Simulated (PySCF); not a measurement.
C₄H₁₄B₂, singlet, geometry from GFN2-xTB. Base run: DF-M062X/6-31G** (PySCF).

PySCF was given this input:
```python
from pyscf import gto, scf, dft

mol = gto.M(
    atom='''
B     0.922987   -0.012720   -0.000724
B    -0.922987    0.012720    0.000724
H     0.013216    0.959393   -0.006688
C     1.767173   -0.014849    1.361971
H     2.405765   -0.893964    1.430934
H     1.148190   -0.000090    2.255862
H     2.429751    0.847219    1.418795
C     1.764772   -0.033825   -1.364742
H     2.403253   -0.913823   -1.422587
H     2.427238    0.827361   -1.434726
H     1.144216   -0.031501   -2.257661
H    -0.013216   -0.959393    0.006688
C    -1.764772    0.033825    1.364742
H    -2.427238   -0.827361    1.434726
H    -2.403253    0.913823    1.422587
H    -1.144216    0.031501    2.257661
C    -1.767173    0.014849   -1.361971
H    -2.429751   -0.847219   -1.418795
H    -1.148190    0.000090   -2.255862
H    -2.405765    0.893964   -1.430934
''',
    basis='6-31g**',
    charge=0,
    spin=0,
    verbose=4,
)

mf = dft.RKS(mol)
mf.xc = 'm062x'
mf = mf.density_fit(auxbasis='def2-universal-jkfit')
mf.kernel()
```

Each row names what was changed in the base input (with any setting that the change needs).

```csv
change,ΔE vs base (µEh),SCF cycles,outcome
base,0.0,8,converged
conv_tol = 1e-12,0.0,10,converged
init_guess = mod_huckel,0.0,9,converged
init_guess = sap,0.0,10,converged
solver = newton,0.0,-,converged
conv_tol = 1e-6,0.0,7,converged
solver = newton; init_guess = 1e,-,-,cut at the time limit
conv_tol = 1e-4,0.4,5,converged
diis = off; damp = 0.3 (with mf.diis_start_cycle = 200; with mf.max_cycle = 150),0.0,13,converged
level_shift = 1.0 (with mf.max_cycle = 100),0.0,22,converged
diis_space = 20,0.0,8,converged
conv_tol_grad = 1e-3,0.0,8,converged
```
